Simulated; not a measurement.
Species: the actinium ion Ac3+. Configuration: [Xe] 4f14 5d10 6s1 6p6 6d1 (not the ground configuration).

Calculated with a radial shooting solver on a logarithmic mesh with Libxc functionals: scalar-relativistic Kohn-Sham, MS2 meta-GGA, spin-polarised, spherical densities, finite nucleus; open shells are filled with parallel spins first (spin-orbit coupling, left out, can overturn this in heavy ions); meta-GGA in the generalised Kohn-Sham scheme; Fermi nuclear charge, rms radius 5.6697 fm.

Energy parts (Ry):
part                        energy
total                  -51376.3556
kinetic                 59579.4505
electron-nucleus      -129170.1581
Hartree                 19098.8311
exchange-correlation     -884.4792

Orbitals (lengths in bohr, moments of r in powers of bohr; r(max) is where P^2 peaks):
orbital  occ.  eigenvalue (Ry)   <1/r>    r(max)      <r>
1s up       1        -7870.428   115.7  0.008612  0.01433
1s down     1        -7870.424   115.7  0.008612  0.01433
2s up       1        -1455.541   27.26   0.05076  0.06018
2s down     1        -1455.536   27.26   0.05077  0.06018
2p up       3        -1222.708   23.16   0.04303  0.05562
2p down     3        -1222.703   23.16   0.04303  0.05562
3s up       1        -364.8613   10.08    0.1434   0.1552
3s down     1        -364.8577   10.08    0.1434   0.1552
3p up       3        -299.4965   8.910    0.1454   0.1587
3p down     3        -299.4927   8.910    0.1454   0.1587
3d up       5        -239.7871   8.294    0.1188   0.1443
3d down     5        -239.7829   8.294    0.1188   0.1443
4s up       1        -92.41468   4.378    0.3203   0.3375
4s down     1        -92.41313   4.378    0.3204   0.3375
4p up       3        -70.98946   3.886    0.3406   0.3621
4p down     3        -70.98722   3.886    0.3406   0.3621
4d up       5        -48.37111   3.507    0.3444   0.3771
4d down     5        -48.36578   3.508    0.3444   0.3771
4f up       7        -24.10680   3.153    0.3022   0.3788
4f down     7        -24.09805   3.154    0.3022   0.3787
5s down     1        -21.31886   1.932    0.6747   0.7154
5s up       1        -21.31496   1.934    0.6744   0.7151
5p down     3        -14.89330   1.676    0.7487   0.8036
5p up       3        -14.88995   1.676    0.7484   0.8041
5d up       5         -7.84907   1.375    0.8545   0.9574
5d down     5         -7.82987   1.379    0.8533   0.9544
6s up       1         -4.83670  0.8253     1.457    1.582
6s down     0         -4.73138  0.8275     1.455    1.580
6p up       3         -3.27227  0.6785     1.721    1.890
6p down     3         -3.16720  0.6768     1.721    1.894
6d up       1         -1.67797  0.4860     2.308    2.613
6d down     0         -1.59062  0.4812     2.285    2.633

The highest occupied level is 6d up at -22.830 eV. The configuration is held as typed, so some empty levels lie below it. Summed over all electrons, <r^2> = 55.97 bohr^2, which gives a Langevin (diamagnetic) susceptibility term of -44.3 x 10^-6 cm^3/mol. Spin moment in Bohr magnetons: 2.

The run behind this took 0.36 s (wall time) on one thread of Arm Neoverse N1. The host was shared with other jobs, which can slow a run.
